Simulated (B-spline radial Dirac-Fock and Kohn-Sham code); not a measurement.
## X-ray scattering factor of Bi³⁺

System: the Bi³⁺ ion in the configuration 1s2 2s2 2p6 3s2 3p6 3d10 4s2 4p6 4d10 4f14 5s2 5p6 5d9 6s2 6p1 (an excited configuration).

The run's input, task.json:

```json
{"items": [{
  "Z": 83,
  "q": 3,
  "cfg": [[1, 0, 2], [2, 0, 2], [2, 1, 6], [3, 0, 2], [3, 1, 6], [3, 2, 10], [4, 0, 2], [4, 1, 6], [4, 2, 10], [4, 3, 14], [5, 0, 2], [5, 1, 6], [5, 2, 9], [6, 0, 2], [6, 1, 1]],
  "A": 209,
  "rrms": 5.5211,
  "do": ["scatter"],
  "s": [0.0, 0.05, 0.1, 0.15, 0.2, 0.25, 0.3, 0.35, 0.4, 0.45, 0.5, 0.6, 0.7, 0.8, 0.9, 1.0, 1.1, 1.2, 1.4, 1.6, 1.8, 2.0, 2.5, 3.0, 3.5, 4.0, 5.0, 6.0],
  "pz": [0, 0.1, 0.2, 0.3, 0.4, 0.5, 0.6, 0.8, 1.0, 1.2, 1.4, 1.6, 1.8, 2.0, 2.5, 3.0, 4.0, 5.0, 7.0, 10.0, 15.0, 20.0, 30.0, 40.0, 60.0, 100.0],
  "hv_scatter": [1000, 8047.8, 17479.3, 20000, 30000, 100000, 500000, 1000000]
}]}
```

Launch: `python xray_run.py task.json out`

The computed values come from a radial atomic solver: relativistic Hartree-Fock (Dirac-Fock) wave functions, averaged over the configuration. f₀ is the Fourier transform of the spherical electron density, S the Waller-Hartree incoherent function, and s = sin θ/λ.

```
s (Å⁻¹)      f₀       S
      0  80.000   0.000
   0.05  79.187   0.904
    0.1  76.938   3.152
   0.15  73.705   5.864
    0.2  69.986   8.484
   0.25  66.151  10.904
    0.3  62.416  13.199
   0.35  58.880  15.429
    0.4  55.579  17.599
   0.45  52.522  19.699
    0.5  49.706  21.724
    0.6  44.738  25.555
    0.7  40.523  29.065
    0.8  36.884  32.176
    0.9  33.672  34.878
      1  30.792  37.244
    1.1  28.194  39.372
    1.2  25.864  41.337
    1.4  21.986  44.925
    1.6  19.095  48.163
    1.8  17.017  51.118
      2  15.510  53.806
    2.5  12.895  59.271
      3  10.687  63.104
    3.5   8.700  65.858
      4   7.141  67.974
      5   5.350  71.080
      6   4.505  73.230
```

f₀ starts at the number of electrons, 80, and has fallen to half at s ≈ 0.71 Å⁻¹. The sum of ⟨r²⟩ over the electrons is 45.03 bohr².
